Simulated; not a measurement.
Bk45+, configuration [Kr] 4d10 4f6.

Method: Dirac Kohn-Sham, PBE, spin-unpolarised, spherical densities, point nucleus; open shells are shared between the two j in proportion to 2j + 1; computed with a radial shooting solver on a logarithmic mesh with Libxc functionals.

Energy parts (eV):
| part | energy |
|---|---|
| total | -842875.88 |
| kinetic | 1077011.23 |
| electron-nucleus | -2109989.70 |
| Hartree | 202326.70 |
| exchange-correlation | -12224.12 |

Orbitals (lengths in bohr, moments of r in powers of bohr):
orbital     occ.  eigenvalue (eV)      <r>  small-component weight
1s1/2          2        -133953.5  0.01257                1.45e-01
2s1/2          2        -27091.29  0.05192                3.45e-02
2p1/2          2        -26223.03  0.04174                3.46e-02
2p3/2          4        -21217.75  0.05269                2.86e-02
3s1/2          2        -8355.666   0.1351                1.20e-02
3p1/2          2        -7966.683   0.1265                1.20e-02
3p3/2          4        -6785.232   0.1457                1.02e-02
3d3/2          4        -6192.637   0.1252                1.01e-02
3d5/2          6        -5960.242   0.1308                9.66e-03
4s1/2          2        -3448.042   0.2826                4.84e-03
4p1/2          2        -3271.312   0.2787                4.75e-03
4p3/2          4        -2919.447   0.3107                4.13e-03
4d3/2          4        -2647.978   0.3003                3.95e-03
4d5/2          6        -2580.812   0.3090                3.80e-03
4f5/2    2.57143        -2241.011   0.2830                3.49e-03
4f7/2    3.42857        -2220.875   0.2869                3.44e-03

The highest occupied level is 4f7/2 at -2220.9 eV. The density falls to 0.001 e/bohr^3 at r = 0.91 bohr. Summed over all electrons, <r^2> = 2.817 bohr^2, which gives a Langevin (diamagnetic) susceptibility term of -2.23 x 10^-6 cm^3/mol. For comparison, the ionisation energy in NIST's Atomic Spectra Database is 2240 eV (theoretical). In exact Kohn-Sham theory the highest level is minus the ionisation energy, but local and semilocal functionals leave it too shallow, through self-interaction and a potential that decays too fast; potentials with the right tail come closer.

Beside tabulated values, note that spin-unpolarised runs miss the spin-polarisation part of the exchange energy of open shells.

The calculation behind this took 0.12 s (wall time) on one thread (processor not recorded).
